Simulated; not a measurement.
Reaction (ligand exchange at the Si–S bond): `C#C[SiH2]S[SiH3]` + `CCBO` → `CCBO[SiH3]` + `C#C[SiH2]S`

Calculated with an electronic-structure code (gas phase, PBE0-D4/def2-TZVP geometries, no zero-point term in ΔE). CCSD(T)/CBS is the MP2 limit (def2-TZVPP, def2-QZVPP) plus CCSD(T) − MP2 in def2-TZVPP, frozen cores. DFT in def2-TZVPP. Each species was taken in one conformer, which may not be the lowest.

```tsv
level	ΔE (eV)
ωB97X-V	-0.20
B2PLYP	-0.27
HF/def2-TZVPP	-0.47
CCSD/CBS(def2)	-0.24
```

(1) What does CCSD(T)/CBS give? (An estimate is asked.)

Largest T1 diagnostic among the species: 0.012.

Answers

(1) The program gave: -0.19 eV. The listed levels differ from it by -0.01, -0.08, -0.28, -0.05 eV.

From PBE to PBE0 (25 % exact exchange), in def2-TZVPP and without D4, ΔE moves by −0.04 eV. In def2-TZVPP, CCSD(T) changes the Hartree–Fock value by +0.25 eV (the triples alone add +0.05 eV) and MP2 changes it by +0.29 eV.

CCSD(T)/CBS has its own doubt, a few kJ/mol and more with outer-core shells, so smaller differences from it don't rank the levels.

Wall times of runs on species here (8 to 14 atoms): PBE0-D4/def2-TZVPP single point (4 runs), 3.2 to 5.5 s each; PBE0-D4/def2-TZVP vibrational analysis (3 runs), 2 to 4 min each. They ran on 2 to 4 threads of Arm Neoverse V1 or Arm Neoverse V2 (where recorded). Some hosts were shared, so the times are rough. The program was a development build.
